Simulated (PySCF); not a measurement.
C$_{4}$H$_{8}$BN, singlet, at a GFN2-xTB geometry.

Here is a job for PySCF.
```python
from pyscf import gto, scf, dft, solvent

mol = gto.M(
    atom='''
B     0.135673    0.404100    0.138318
C    -1.091938   -0.555223    0.310752
C    -1.519506   -1.050113    1.465671
H    -1.629165   -0.855820   -0.582863
H    -2.362155   -1.721519    1.543083
H    -1.027672   -0.820118    2.398877
C     1.044359    0.375844   -1.136144
C     0.980529   -0.522898   -2.111831
H     1.803859    1.148640   -1.228059
H     1.637924   -0.507483   -2.969047
H     0.262067   -1.326738   -2.092357
N     0.435054    1.316930    1.140317
H    -0.100273    1.402036    1.987757
H     1.211010    1.956325    1.098110
''',
    basis='6-31g',
    charge=0,
    spin=0,
    verbose=4,
)

mf = dft.RKS(mol)
mf.xc = 'pbe0'
mf = mf.PCM()
mf.with_solvent.method = 'IEF-PCM'
mf.with_solvent.eps = 46.826
mf.with_solvent.vdw_scale = 1.1
mf.kernel()
```

**Question.** What does this run give for the Mulliken (on the basis functions themselves) charges in atom order, nuclear repulsion energy, HOMO energy?

**Answer.** 
```
Property                                                                                                                                                                                             Value
------------------------------------------------------------------  --------------------------------------------------------------------------------------------------------------------------------------
Mulliken (on the basis functions themselves) charges in atom order  B1 0.53, C2 -0.30, C3 -0.41, H4 0.16, H5 0.17, H6 0.17, C7 -0.29, C8 -0.40, H9 0.15, H10 0.17, H11 0.17, N12 -0.86, H13 0.36, H14 0.36
nuclear repulsion energy                                                                                                                                                                       197.2125 Eh
HOMO energy                                                                                                                                                                                       -7.16 eV
```

**Question.** Roughly what does it cost on one core?

**Answer.** very roughly 50 core-seconds.
